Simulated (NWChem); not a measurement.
```json
[
 {"": "A", "SMILES": "C=C1CCC1", "formula": "C5H8", "geometry optimised at": "PBE0/def2-SVP"},
 {"": "B", "SMILES": "NCCN", "formula": "C2H8N2", "geometry optimised at": "PBE0/def2-SVP"},
 {"": "C", "SMILES": "Cl[Si](Cl)(Cl)C", "formula": "CH3Cl3Si", "geometry optimised at": "PBE0/def2-SVP"},
 {"": "D", "SMILES": "O1CCC1", "formula": "C3H6O", "geometry optimised at": "PBE0/def2-SVP"}
]
```

Rank by dipole moment, lowest first, as NWChem gives it at B3LYP/STO-3G. Flexible species stand in one conformer each, which need not be the lowest.

A (0.41 D), D (1.45 D), B (2.12 D), C (2.94 D)
